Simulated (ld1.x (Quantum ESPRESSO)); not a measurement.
# PBE PAW dataset for Lr, scalar-relativistic all-electron reference.

* Element: lawrencium
* Generator: ld1.x (Quantum ESPRESSO) 7.5
* Type: PAW
* Functional: PBE
* Relativity: scalar-relativistic
* Frozen core: [Rn]
* Valence charge: 17
* Reference configuration: 5f14 6d0.5 7s1.5 7p1
* Partial waves: 7s (bound): rcut 2.20, rcutus 2.75 bohr; 7s channel at 0.05 Ry: rcut 2.20, rcutus 2.75 bohr; 7p (bound): rcut 3.10, rcutus 3.70 bohr; 7p channel at 3.95 Ry: rcut 3.10, rcutus 3.70 bohr; 6d (bound): rcut 3.55, rcutus 4.05 bohr; 6d channel at 0.6 Ry: rcut 3.55, rcutus 4.05 bohr; 5f (bound): rcut 0.95, rcutus 1.05 bohr; 5f channel at 3.55 Ry: rcut 0.95, rcutus 1.05 bohr
* Local potential: all-electron potential smoothed inside 1.95 bohr (lloc = -1)
* Core correction: Bessel-smoothed model core inside 1.10 bohr
* Augmentation charge: PSQ, inside the norm-conserving radii

Results:

```
Ghost test                                : ghost state, extra bound levels that the all-electron valence spectrum of the same l lacks: s at -81.8 eV (p, d not tested); a true bound ghost makes a file unfit for plane-wave use (spherical-Bessel basis up to 400 Ry, 20 bohr box)
Configuration tests                       : 2 of 7 tests not solved or not reliable; not counted: 5f13 6d1 7s2 7p1 (solver errors, printed error -4.3 eV); 5f13 6d1 7s2 7p0 (solver errors, printed error -5.0 eV)
Lowest eigenvalue of the overlap operator : -4.35 (d channel); it is negative, so in a basis up to 400 Ry S is not positive definite and the file is unfit for use
Density cutoff estimated by the generator : 649 Ry
```

Note: ghost state, extra bound levels that the all-electron valence spectrum of the same l lacks: s at -81.8 eV (p, d not tested). A true bound ghost makes a file unfit for plane-wave use. Its overlap operator is not positive definite in a basis up to 400 Ry (lowest eigenvalue p -0.06, d -4.35), so the file is unfit for use: the generalised eigenproblem breaks down once the basis is large enough, and its test numbers describe a broken file.

Generation and tests took about 3.8 s on one core of a shared server CPU.
